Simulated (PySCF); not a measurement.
The aim was a calculation of CH4N2S, charge -1, doublet, at a GFN2-xTB geometry (a state made from the parent by changing its charge; the spin is typed, not shown lowest) (in this run its highest filled SCF level lies above zero, so its values depend strongly on the basis, on diffuse functions most of all) with WB97X/6-31G, TDA run with PySCF.

Here is a job for PySCF.
```python
from pyscf import gto, scf, dft, tdscf

mol = gto.Mole()
mol.atom = '''
    N     0.83005679   -1.28928905   -0.48634124
    C    -0.00101254   -0.34160305    0.23613082
    N    -1.33446412   -0.85908945    0.39117506
    S     0.27876071    1.33197789   -0.02479900
    H     0.98597325   -2.11183721    0.09793731
    H     1.72488337   -0.83734001   -0.65023806
    H    -1.71454483   -1.18532165   -0.50604190
    H    -1.91955651   -0.08887965    0.70450496
'''
mol.basis = '6-31g'
mol.charge = -1
mol.spin = 1
mol.verbose = 4
mol.build()

mf = dft.UKS(mol)
mf.xc = 'wb97x'
mf.kernel()
td = mf.TDA()
td.nstate = 5
td.kernel()
td.analyze()
```

What the program printed (banner, timings and long lists left out):

```
PySCF version 2.14.0

[INPUT] verbose = 4
[INPUT] num. atoms = 8
[INPUT] num. electrons = 41
[INPUT] charge = -1
[INPUT] spin (= nelec alpha-beta = 2S) = 1
[INPUT] symmetry False subgroup None
[INPUT] Mole.unit = angstrom
[INPUT] Symbol           X                Y                Z      unit          X                Y                Z       unit  Magmom
[...]
nuclear repulsion = 153.098382893441
number of shells = 30
number of NR pGTOs = 128
number of NR cGTOs = 48
basis = 6-31g
ecp = {}

******** <class 'pyscf.dft.uks.UKS'> ********
method = UKS
initial guess = minao
damping factor = 0
level_shift factor = 0
DIIS = <class 'pyscf.scf.diis.CDIIS'>
diis_start_cycle = 1
diis_space = 8
diis_damp = 0
SCF conv_tol = 1e-09
SCF conv_tol_grad = None
SCF max_cycles = 50
direct_scf = True
direct_scf_tol = 1e-13
number electrons alpha = 21  beta = 20
XC library pyscf.dft.libxc version 7.1.2
    S. Lehtola, C. Steigemann, M. J. T. Oliveira, and M. A. L. Marques,  SoftwareX 7, 1–5 (2018)
XC functionals = wb97x
    J.-D. Chai and M. Head-Gordon,  J. Chem. Phys. 128, 084106 (2008)
radial grids:
    Treutler-Ahlrichs [JCP 102, 346 (1995); DOI:10.1063/1.469408] (M4) radial grids

becke partition: Becke, JCP 88, 2547 (1988); DOI:10.1063/1.454033
pruning grids: <function nwchem_prune>
grids dens level: 3
symmetrized grids: False
atomic radii adjust function: <function treutler_atomic_radii_adjust>
small_rho_cutoff = 0
Set gradient conv threshold to 3.16228e-05
tot grids = 100040
init E= -548.392993020167

cycle= 1 E= -547.955306046077  delta_E= 0.438  |g|= 0.341  |ddm|= 2.12
cycle= 2 E= -548.01404252887  delta_E= -0.0587  |g|= 0.223  |ddm|= 0.974
cycle= 3 E= -548.040099686814  delta_E= -0.0261  |g|= 0.0332  |ddm|= 0.332
cycle= 4 E= -548.040932511156  delta_E= -0.000833  |g|= 0.0137  |ddm|= 0.0765
cycle= 5 E= -548.041134249695  delta_E= -0.000202  |g|= 0.00396  |ddm|= 0.0398
cycle= 6 E= -548.041172796183  delta_E= -3.85e-05  |g|= 0.0017  |ddm|= 0.0255
cycle= 7 E= -548.041177620122  delta_E= -4.82e-06  |g|= 0.000919  |ddm|= 0.00816
cycle= 8 E= -548.041178951048  delta_E= -1.33e-06  |g|= 0.000172  |ddm|= 0.00509
cycle= 9 E= -548.041179037947  delta_E= -8.69e-08  |g|= 6.43e-05  |ddm|= 0.0013
cycle= 10 E= -548.041179044204  delta_E= -6.26e-09  |g|= 3.05e-05  |ddm|= 0.000249
cycle= 11 E= -548.041179046233  delta_E= -2.03e-09  |g|= 7.72e-06  |ddm|= 0.000174
cycle= 12 E= -548.04117904645  delta_E= -2.17e-10  |g|= 2.02e-06  |ddm|= 6.7e-05
Extra cycle  E= -548.041179046459  delta_E= -8.64e-12  |g|= 1.16e-06  |ddm|= 9.41e-06
converged SCF energy = -548.041179046459  <S^2> = 0.75414093  2S+1 = 2.0041367
<class 'pyscf.tdscf.uks.TDA'> does not have attributes  nstate

******** <class 'pyscf.tdscf.uks.TDA'> for <class 'pyscf.dft.uks.UKS'> ********
nstates = 3
deg_eia_thresh = 1.000e-03
wfnsym = None
conv_tol = 1e-05
eigh lindep = 1e-12
eigh level_shift = 0
eigh max_cycle = 100

Excitation energies (eV)
[4.00293396 4.39109449 4.8000673 ]

** Excitation energies and oscillator strengths **
Excited State   1:      4.00293 eV    309.73 nm  f=0.0119
      19a ->   22a      0.13320
      21a ->   22a      0.95907
      21a ->   24a      0.15840
Excited State   2:      4.39109 eV    282.35 nm  f=0.0077
      19b ->   21b      0.25496
      20b ->   21b     -0.94213
      20b ->   22b     -0.12015
Excited State   3:      4.80007 eV    258.30 nm  f=0.0006
      19a ->   22a     -0.10144
      21a ->   22a     -0.14634
      21a ->   23a      0.77019
      21a ->   24a      0.48254
      21a ->   26a      0.16679
      19b ->   21b      0.26612

** Transition electric dipole moments (AU) **
state          X           Y           Z        Dip. S.      Osc.
  1         0.3027      0.0808      0.1519      0.1212      0.0119
  2         0.0243      0.2671      0.0069      0.0720      0.0077
  3        -0.0006     -0.0066      0.0739      0.0055      0.0006

** Transition velocity dipole moments (imaginary part, AU) **
state          X           Y           Z        Dip. S.      Osc.
  1         0.0429      0.0056      0.0241      0.0025      0.0111
  2        -0.0090      0.0011      0.0057      0.0001      0.0005
  3        -0.0081      0.0296     -0.0625      0.0049      0.0184

** Transition magnetic dipole moments (imaginary part, AU) **
state          X           Y           Z
  1         0.0768      0.0273     -0.1768
  2         0.0556      0.3711     -0.1014
  3        -0.3898     -0.0743     -0.0504
```

Diagnose this run.

td.nstate is no attribute, so the default of three states ran. The run ends without an error and gives excitation energies of 4.00, 4.39, 4.80 eV, where the correct input gives 4.00, 4.39, 4.80, 4.90, 5.28 eV. Mend: td.nstates.
```diff
 td = mf.TDA()
-td.nstate = 5
+td.nstates = 5
 td.kernel()
```
